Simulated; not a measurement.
C2H4O, SMILES `[CH2]O[CH2]` (charge 0, multiplicity 3).

Cartesian coordinates (Å):
SMILES: [CH2]O[CH2]
```xyz
7

C     -1.1285    -0.2114    -0.1567
O      0.1285    -0.7121     0.0686
C      1.1266     0.2247     0.1560
H     -1.3692     0.7516     0.2782
H     -1.8724    -0.9762    -0.3166
H      2.0849    -0.1933     0.4227
H      1.0303     1.1166    -0.4520
```
Charge 0, spin multiplicity 3.

Question: Give the CASSCF energy, the corrected energy and the weight of the reference for frozen-core fic-MRCISD+Q@CASSCF(2e,2o)/cc-pVTZ // B3LYP-D3(BJ)/def2-TZVP run with an electronic-structure code.

Answer: 
```json
{
 "CASSCF energy": "-152.8596 Ha",
 "corrected_energy": "-153.4250 Ha",
 "weight_of_the_reference": "0.886"
}
```
